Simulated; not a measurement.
Consider the ligand exchange at the Al–C bond: `[CH3][AlH2]` + `N=CS` → `[AlH2]/[N]=C\S` + CH₄.

Gas-phase electronic energies from the program, PBE0-D4/def2-TZVP geometries. CBS: MP2 limit from def2 TZ/QZ plus the TZ coupled-cluster correction, frozen cores. This one scheme is used for every species. DFT in def2-TZVPP. One conformer a species, not always the lowest.

`[CH3][AlH2]`:

Z-matrix (Å, degrees):
```
C
Al 1 1.950
H 1 1.093 2 112.5
H 1 1.093 2 112.6 3 123.1
H 1 1.097 2 109.5 3 -118.4
H 2 1.590 1 120.6 3 29.8
H 2 1.590 1 120.6 3 -151.5
```

`N=CS`:

Z-matrix (Å, degrees):
```
C
S 1 1.747
N 1 1.261 2 123.4
H 1 1.096 2 111.0 3 180.0
H 2 1.345 1 94.8 3 0.0
H 3 1.018 1 110.8 2 180.0
```

`[AlH2]/[N]=C\S`:

Cartesian coordinates in Å:
```
Al -0.331 -1.668 -1.054
N -0.209 -0.126 -0.238
C -0.062 0.937 0.379
S 1.208 1.189 1.591
H -1.260 -2.767 -0.402
H 0.471 -1.844 -2.403
H -0.696 1.823 0.238
H 0.879 2.456 1.890
```

CH₄:

```xyz
5

C     0.000    0.000    0.000
H     0.740    0.221    0.769
H    -0.994   -0.019    0.447
H     0.217   -0.971   -0.444
H     0.037    0.769   -0.771
```

| level | ΔE (kJ/mol) |
| --- | --- |
| r2SCAN-D4 | -106.9 |
| PBE0-D4 | -98.7 |
| ωB97M-V | -97.6 |
| PBE0 | -97.1 |

Q: What does CCSD(T)/CBS give? (An estimate is asked.)

A: Computed: -99.9 kJ/mol. The listed levels differ from it by -7.0, 1.2, 2.3, 2.8 kJ/mol.

Largest T1 diagnostic among the species: 0.015.

CCSD(T)/CBS has its own doubt, a few kJ/mol and more with outer-core shells, so smaller differences from it don't rank the levels.

Wall times of runs on species here (5 to 8 atoms): PBE0-D4/def2-TZVPP single point (4 runs), 0.25 to 3.2 s each; wB97M-V/def2-TZVPP single point (4 runs), 0.9 to 12 s each; PBE0-D4/def2-TZVP relaxation (4 runs), 0.85 to 24 s each; PBE0-D4/def2-TZVP vibrational analysis (3 runs), 1.7 s to 1.8 min each. They ran on 2 threads of AMD EPYC 7R13 or Arm Neoverse V1 (where recorded). Some hosts were shared, so the times are rough. The program was a development build.
